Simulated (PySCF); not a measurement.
Bonds: Ru1-C2, Ru1-C3, Ru1-C4, Ru1-C5, Ru1-C6, Ru1-C12, Ru1-C14, Ru1-S16, C2-C3, C2-C6, C3-C4, C4-C5, C5-C6, C12-O13, C14-O15, S16-C17. C2 carries H7; C3 carries H8; C4 carries H9; C5 carries H10; C6 carries H11; C17 carries H18, H19, H20.

Geometry: PBE0-D3(BJ)/def2-SVP; GIAO shifts from PySCF 2.14.0 with density-fitted response routines, gas phase, scalar relativity only through the core potential, averaged over equivalent atoms.

At PBE0/pcSseg-1 (def2-TZVP on Ru) (274 basis functions):
| atoms | δ (ppm) |
| --- | --- |
| C12/C14 | 224.3 |
| C2/C3/C4/C5/C6 | 93.0 |
| C17 | 24.1 |
| H7/H8/H9/H10/H11 | 5.12 |
| H18/H19/H20 | 1.67 |
| O13/O15 | 410.5 |
| S16 | -331.6 |

δ = σ(ref) − σ, references computed at the same level: 13C (σ = 184.41 ppm) and 1H (σ = 31.27 ppm) vs TMS; H2O for 17O (σ = 334.56 ppm); CS2 for 33S (σ = 495.66 ppm).

**Question.** What do these become at B3LYP/pcSseg-1 (def2-TZVP on Ru)?

**Answer.** 
```tsv
atoms	δ at B3LYP/pcSseg-1 (def2-TZVP on Ru)	change
C12/C14	224.5	+0.2
C2/C3/C4/C5/C6	93.9	+0.9
C17	25.3	+1.2
H7/H8/H9/H10/H11	5.05	-0.07
H18/H19/H20	1.72	+0.05
O13/O15	411.6	+1.1
S16	-295.8	+35.8
```

Scale: 13C (σ = 179.24 ppm) and 1H (σ = 31.38 ppm) vs TMS; H2O for 17O (σ = 334.04 ppm); CS2 for 33S (σ = 485.41 ppm) (reference shieldings calculated alike).

The largest change is at S16 (sulfur bonded to C, Ru). Cost: 274 basis functions. The order of the carbon signals is the same at both levels.

Ru is described by an effective core potential, so it has no shielding of its own here; spin–orbit effects on the atoms bonded to it, which can be large, are absent, and the values of these neighbours are rough. The averaged C atoms aren't alike in the static structure (σ from 68 to 101 ppm); the average presumes fast exchange among these sites. Unscaled 17O shifts of doubly bonded oxygen tend to come out too high, by tens of ppm or more. Experimental scales use liquid or dissolved standards, which lie at an offset from isolated H2O (liquid H2O: subtract about 36 ppm).

Wall times with 20 atoms in the input: B3LYP/pcSseg-1 Ru:def2-TZVP NMR shielding, 36 s; PBE0/pcSseg-1 Ru:def2-TZVP NMR shielding, 48 s. They ran on 2 threads of Intel Xeon 6975P-C. The times give a sense of scale, and aren't a controlled comparison. The hosts were shared, so the times are rough.
